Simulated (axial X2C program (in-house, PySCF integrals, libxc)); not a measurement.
Spin–orbit effects down a group: molecules with H, CCSD

Calculated with an in-house all-electron X2C program for linear molecules (integrals from PySCF), spin-free (one-electron X2C) or two-component (2c: spin–orbit coupling with atomic mean-field Coulomb and Gaunt terms, which also bring small scalar terms), in Dyall basis sets with cores contracted in-house; open shells are unrestricted.

Basis sets: At dyall-cv3z, Cl dyall-av3z, F dyall-av3z, H dyall-v3z, I dyall-cv3z, Ts dyall-cv3z. Frozen shells (counts by l): HF F 1s, H none, 8 electrons correlated; HCl Cl 2s1p, H none, 8 electrons correlated; HI I 4s3p2d, H none, 8 electrons correlated; HAt At 5s4p3d1f, H none, 8 electrons correlated; TsH Ts 6s5p3d2f, H none, 18 electrons correlated. Coupled cluster in natural virtuals with an MP2 remainder. Where the outer core of a metal is frozen, bonds come out longer and ionisation energies lower. Frozen cores can differ along the series, which adds to the trend.

```tsv
molecule	spin-free state	Re (Å)	ωe (cm⁻¹)	De (eV)	2c state	Re 2c (Å)	ωe 2c (cm⁻¹)	De 2c (eV)
HF	M_S = 0, Λ = 0	0.918	4156.9	5.92	Ω = 0	0.918	4156.9	5.91
HCl	M_S = 0, Λ = 0	1.277	3013.3	4.47	Ω = 0	1.277	3012.5	4.45
HI	?	?	?	?	?	?	?	?
HAt	M_S = 0, Λ = 0	1.700	2162.0	3.02	Ω = 0	1.730	1996.7	2.33
TsH	M_S = 0, Λ = 0	1.799	2017.2	2.79	Ω = 0	1.957	1534.0	1.78
```

(1) Estimate the 2c Re and ωe of HI as the mean of its neighbours in the table.

Each entry is the lowest single determinant of a limited PBE0 search at one distance. De goes to single-determinant-based atoms at the same level (for ions the charge split of lowest energy) and is withheld (n/a) where an atom does not fit its ground term or J level. Main or longest-lived isotopes.

## Answers

(1) Re ≈ 1.503 Å, ωe ≈ 2504.6 cm⁻¹. The CCSD runs give the row below, so the estimate misses by -0.110 Å and 187.0 cm⁻¹.

```
molecule  spin-free state  Re (Å)  ωe (cm⁻¹)  De (eV)  2c state  Re 2c (Å)  ωe 2c (cm⁻¹)  De 2c (eV)
      HI   M_S = 0, Λ = 0   1.610     2338.5     3.34     Ω = 0      1.613        2317.6        3.06
```

Run times: 10 timed runs behind this (inputs of 2 atoms) took 7 s to 3 min of wall time each (median 11 s), on one thread of various Arm Neoverse and Intel Xeon processors (where recorded). Some hosts were shared with other jobs.
